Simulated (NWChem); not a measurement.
```tsv
	SMILES	formula	geometry optimised at
A	C1(F)(F)B(C=C1)F	C3H2BF3	B3LYP/6-31G* (spherical d)
B	Nc1ccsc1	C4H5NS	B3LYP/6-31G* (spherical d)
C	FB1CC(F)=C1F	C3H2BF3	B3LYP/6-31G* (spherical d)
D	n1ccsc1C	C4H5NS	B3LYP/6-31G* (spherical d)
```

Q: Rank by dipole moment, lowest first, as NWChem gives it at PBE/def2-TZVP. Flexible species stand in one conformer each, which need not be the lowest.

A: D (1.11 D), C (1.40 D), B (1.85 D), A (2.88 D)
